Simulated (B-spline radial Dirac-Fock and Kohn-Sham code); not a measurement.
**Magnetic form factor of the 4d shell of Cm⁵⁴⁺**

System: Cm⁵⁴⁺, configuration [Kr] 4d6.

These are calculated numbers from a radial finite-basis atomic code; the model is relativistic Hartree-Fock (Dirac-Fock) wave functions, averaged over the configuration. ⟨j_K⟩ is the integral of the 4d radial density with the spherical Bessel function j_K(4πsr), s = sin θ/λ.

| s (Å⁻¹) | ⟨j0⟩ | ⟨j2⟩ | ⟨j4⟩ |
| --- | --- | --- | --- |
| 0 | 1.0000 | 0.0000 | 0.0000 |
| 0.07 | 0.9965 | 0.0014 | 0.0000 |
| 0.08 | 0.9954 | 0.0018 | 0.0000 |
| 0.1 | 0.9928 | 0.0029 | 0.0000 |
| 0.12 | 0.9896 | 0.0041 | 0.0000 |
| 0.14 | 0.9859 | 0.0056 | 0.0000 |
| 0.16 | 0.9816 | 0.0073 | 0.0000 |
| 0.19 | 0.9741 | 0.0103 | 0.0000 |
| 0.23 | 0.9623 | 0.0150 | 0.0001 |
| 0.27 | 0.9484 | 0.0204 | 0.0002 |
| 0.32 | 0.9282 | 0.0283 | 0.0003 |
| 0.38 | 0.9000 | 0.0392 | 0.0006 |
| 0.45 | 0.8623 | 0.0535 | 0.0011 |
| 0.54 | 0.8072 | 0.0741 | 0.0022 |
| 0.63 | 0.7459 | 0.0961 | 0.0040 |
| 0.75 | 0.6577 | 0.1264 | 0.0075 |
| 0.89 | 0.5501 | 0.1605 | 0.0136 |
| 1.05 | 0.4284 | 0.1942 | 0.0236 |
| 1.25 | 0.2892 | 0.2236 | 0.0401 |
| 1.48 | 0.1595 | 0.2360 | 0.0629 |

Radial moments of the shell: ⟨r²⟩ = 0.09832, ⟨r⁴⟩ = 0.01411, ⟨r⁶⟩ = 0.002650 in powers of bohr.
